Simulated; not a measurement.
Intended: isocyanic acid (CHNO), singlet, at a GFN2-xTB geometry, B3LYP/6-31G**.

Input for the program:
Input:
```yaml
crystal:
  periodic: [true, true, true]
  atoms:
    - {symbol: N, position_ang: [-1.09019945, 0.19550444, 0.26322046]}
    - {symbol: C, position_ang: [0.04813358, -0.04939770, 0.01378604]}
    - {symbol: O, position_ang: [1.14545157, -0.10550804, -0.33882666]}
    - {symbol: H, position_ang: [-1.82101787, -0.22808056, 0.78535375]}
basis:
  gaussian:
    orbitals: 6-31G__.json
hamiltonian:
  xc: b3lyp
```
The basis file holds 6-31G** in the JSON format of the Basis Set Exchange.

Output, abridged:

```
Error: YAML parse error: error: line 2 column 3: crystal: missing field `lattice` (a structure is typed as `lattice` and `atoms`, a molecule's as `atoms` in Å alone, or read from a run's directory, `checkpoint`)
 --> <input>:2:3
  |
1 | crystal:
2 |   periodic: [true, true, true]
  |   ^ crystal: missing field `lattice` (a structure is typed as `lattice` and `atoms`, a molecule's as `atoms` in Å alone, or read from a run's directory, `checkpoint`)
3 |   atoms:
4 |     - {symbol: N, position_ang: [-1.09019945, 0.19550444, 0.2632204…
  |
```

**Question.** Find the mistake and give the fix.

**Answer.** periodic was left true beside a Gaussian basis. The program stops before any SCF cycle: `Error: YAML parse error: error: line 2 column 3: crystal: missing field 'lattice' (a structure is typed as 'lattice' and 'atoms', a molecule's as 'atoms' in Å alone, or read from a run's directory, 'checkpoint')`. Mend: periodic: [false, false, false].
```diff
 crystal:
-  periodic: [true, true, true]
+  periodic: [false, false, false]
   atoms:
```
The mended run converges to -168.67837 Eh.
